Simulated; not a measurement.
One change: `[CH3][InH]/[CH]=C\F` becomes `F/C=C/[SiH3]`.

PBE0-D4/def2-TZVP geometries, multiplicity 1. Each molecule was computed in one conformer, which needn't be the lowest.

Elements past krypton have def2 core potentials.

| property | `[CH3][InH]/[CH]=C\F` |
| --- | --- |
| HOMO–LUMO gap (ωB97M-V/def2-TZVPP) / eV | 9.69 |
| HOMO–LUMO gap (B3LYP/def2-TZVPP) / eV | 5.51 |
| HOMO energy (PBE0/def2-TZVPP) / eV | -7.55 |
| HOMO energy (ωB97M-V/def2-TZVPP) / eV | -9.73 |
| HOMO energy (B3LYP/def2-TZVPP) / eV | -7.34 |
| LUMO energy (PBE0/def2-TZVPP) / eV | -1.55 |

(1) What does the change do to each property? (Best estimate.)

## Answers

(1) The program gave:
| property | `F/C=C/[SiH3]` | shift |
| --- | --- | --- |
| HOMO–LUMO gap (ωB97M-V/def2-TZVPP) / eV | 11.94 | 2.25 |
| HOMO–LUMO gap (B3LYP/def2-TZVPP) / eV | 7.11 | 1.60 |
| HOMO energy (PBE0/def2-TZVPP) / eV | -7.87 | -0.32 |
| HOMO energy (ωB97M-V/def2-TZVPP) / eV | -10.09 | -0.36 |
| HOMO energy (B3LYP/def2-TZVPP) / eV | -7.64 | -0.30 |
| LUMO energy (PBE0/def2-TZVPP) / eV | -0.30 | 1.25 |

With PBE0 the HOMO falls by 0.32 eV and the LUMO rises by 1.25 eV, so the gap widens by about 1.57 eV. PBE moves the HOMO by -0.26 eV and ωB97M-V by -0.36 eV.

B3LYP here is the variant with VWN-RPA as its local correlation; programs differ in this.

Positive LUMOs are unbound, so they and the gaps depend on the basis.

Wall times of runs on species here (9 to 11 atoms): PBE0-D4/def2-TZVPP single point (2 runs), 3 to 4.2 s each; B97M-V/def2-TZVPP single point (2 runs), 9.5 to 12 s each; PBE0-D4/def2-TZVP relaxation (2 runs), 22 s to 2.5 min each; PBE0-D4/def2-TZVP vibrational analysis (2 runs), 2.1 to 3.4 min each. They ran on 2 to 4 threads of Arm Neoverse V1. The hosts were shared with other jobs. The program was a development build.
